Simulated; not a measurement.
System: C2H5Cl3Si, net charge 0, singlet state. 
Coordinates optimised at B3LYP-D3(BJ)/def2-TZVP:
```xyz
11

C     -2.6970    -0.3837     0.4577
C     -1.5994    -0.7241    -0.5564
Si     0.0742    -0.0557    -0.1231
Cl     1.4471    -0.5787    -1.5534
Cl     0.7055    -0.7973     1.6833
Cl     0.0248     1.9915     0.0103
H     -3.6531    -0.8051     0.1442
H     -2.4625    -0.7844     1.4445
H     -2.8236     0.6950     0.5569
H     -1.8481    -0.3353    -1.5481
H     -1.4889    -1.8069    -0.6652
```

Property: vertical triplet-singlet gap (E(triplet) - E(singlet); each state is the SCF solution reached for its spin; for the triplet T1 is 0.055), in eV. Cores are frozen in the correlated levels unless marked. Open shells are spin-unrestricted. Spin-orbit coupling is left out. No relativistic terms. 

```tsv
level	program	vertical triplet-singlet gap (eV)
SVWN5/def2-TZVPD	unnamed code	6.52
r2SCAN/def2-TZVPD	unnamed code	7.00
B3LYP/def2-TZVPD	unnamed code	7.10
PBE0/def2-TZVPD	unnamed code	[?]
BHLYP/def2-TZVPD	unnamed code	[?]
CAM-B3LYP/def2-TZVPD	unnamed code	7.66
wB97M-V/def2-TZVPD	unnamed code	7.90
wB97X-V/def2-TZVPD	unnamed code	[?]
CCSD/aug-cc-pV(D+d)Z	unnamed code	8.00
```

Problem. Complete the blanks.

Solution. 
- PBE0/def2-TZVPD, vertical triplet-singlet gap (eV): 7.27
- BHLYP/def2-TZVPD, vertical triplet-singlet gap (eV): 7.82
- wB97X-V/def2-TZVPD, vertical triplet-singlet gap (eV): 8.05
